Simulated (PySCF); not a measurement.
**Simulated characterisation data**

PySCF 2.14.0 with density-fitted response routines calculation with coordinates at the GFN2-xTB level and GIAO PBE0/pcSseg-1 shieldings; one computed conformer, isolated molecule, non-relativistic, equivalent nuclei averaged.

Shifts are taken against calculated references (same method and geometry level): TMS for 1H (σref 31.72), 13C (σref 186.93). Where no couplings were computed, multiplicities follow the n + 1 count of equivalent neighbours, and m marks all less simple cases (inequivalent or close neighbours, rings, F or P nearby). Shifts are as computed. Against solution values, carbons near 30 ppm lie about +3 ppm off and those near 130 ppm about +5 ppm. Of 1211 compounds with measured shifts, 218 miss one by over three times the rms of a fit or turn the order of signals round; such compounds aren't used in these exercises. OH and NH positions are gas-phase values without hydrogen bonding to other molecules.

Compound 1 (C₇H₈O₃). 1H NMR (600 MHz, computed): δ 9.84 (d, 1H), 8.38 (d, 1H), 7.68 (m, 1H), 6.32 (m, 1H), 6.26 (m, 1H), 2.26 (s, 3H). 13C{1H} NMR (computed): δ 191.7, 172.3, 156.6, 147.6, 132.6, 119.5, 22.9. Structure: `C(=C\C=C\OC(C)=O)/C=O`.

Compound 2 (C₆H₆O₃). 1H NMR (600 MHz, computed): δ 7.62 (m, 1H), 5.73 (m, 1H), 5.12 (br s, 1H), 2.30 (s, 3H). 13C{1H} NMR (computed): δ 185.5 (C), 166.3 (C), 149.7 (C), 128.7 (CH), 91.6 (CH), 28.6 (CH3). Structure: SMILES CC(=O)c1ccc(O)o1.

Of two timed runs behind this (PBE0/pcSseg-1 NMR shielding; inputs of 15 to 18 atoms), the shorter needed 25 s of wall time and the longer 48 s, on one thread of Arm Neoverse V1. The hosts were shared with other jobs, which can slow a run.
